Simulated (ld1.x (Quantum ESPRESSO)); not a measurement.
How hard is this Fm TM potential?

* Element: fermium
* Generator: ld1.x (Quantum ESPRESSO) 7.5
* Type: norm-conserving Troullier–Martins (Kleinman–Bylander form)
* Functional: PBE
* Relativity: scalar-relativistic
* Frozen core: [Xe] 4f14 5d10
* Valence charge: 22
* Reference configuration: 5f12 6s2 6p6 6d0 7s1.5 7p0.5
* Partial waves: 6s (bound): rc 1.80 bohr; 6p (bound): rc 2.50 bohr; 6d (bound, empty): rc 3.85 bohr; 5f (bound): rc 0.85 bohr
* Local potential: all-electron potential smoothed inside 3.05 bohr (lloc = -1)
* Core correction: none

Occupied shells without a wave of their own: 7p, 7s. They enter only through the test configuration that unscreens the potential.

The pseudo-atom Hamiltonian at the reference potential is diagonalised in spherical Bessel functions j_l(qr) that vanish at 20 bohr, with q² up to the cutoff. All-electron valence levels (Ry): 6s -4.4906, 7s -0.3435, 6p -1.9052, 7p -0.0936, 6d -0.0852, 5f -0.4396.

Task: How do the lowest levels (Ry) of each channel move with the cutoff, and are there ghosts?

Result:

```csv
cutoff (Ry),s #1,s #2,s #3,p #1,p #2,p #3,d #1,d #2,f #1,Σ f·Δε (mRy)
8,-4.2525,-0.3296,-0.0240,-1.8354,-0.0881,0.0327,-0.0786,0.0370,0.0749,7070.6
15,-4.3691,-0.3307,-0.0242,-1.9044,-0.0922,0.0310,-0.0852,0.0359,0.0749,6420.0
25,-4.4752,-0.3320,-0.0243,-1.9052,-0.0922,0.0309,-0.0852,0.0359,0.0749,6200.8
35,-4.4786,-0.3320,-0.0243,-1.9053,-0.0922,0.0309,-0.0852,0.0359,0.0749,6193.3
50,-4.4893,-0.3321,-0.0243,-1.9053,-0.0922,0.0309,-0.0852,0.0359,0.0749,6171.5
70,-4.4903,-0.3322,-0.0243,-1.9053,-0.0922,0.0309,-0.0852,0.0359,0.0749,6169.0
100,-4.4908,-0.3322,-0.0243,-1.9053,-0.0922,0.0309,-0.0852,0.0359,0.0038,5315.1
140,-4.4908,-0.3322,-0.0243,-1.9053,-0.0922,0.0309,-0.0852,0.0359,-0.3202,1426.8
180,-4.4908,-0.3322,-0.0243,-1.9053,-0.0922,0.0309,-0.0852,0.0359,-0.4102,347.3
260,-4.4908,-0.3322,-0.0243,-1.9053,-0.0922,0.0309,-0.0852,0.0359,-0.4384,8.3
400,-4.4908,-0.3322,-0.0243,-1.9053,-0.0922,0.0309,-0.0852,0.0359,-0.4391,0.0
```

Result: no extra level below or beside the all-electron valence levels (s, p, d, f tested); 10 mRy is reached at 260 Ry and 1 mRy at over 300 Ry.

Its largest configuration-test error is +345 meV.

Time and hardware: the run behind this took 3.3 s (wall time) on one thread (processor not recorded).
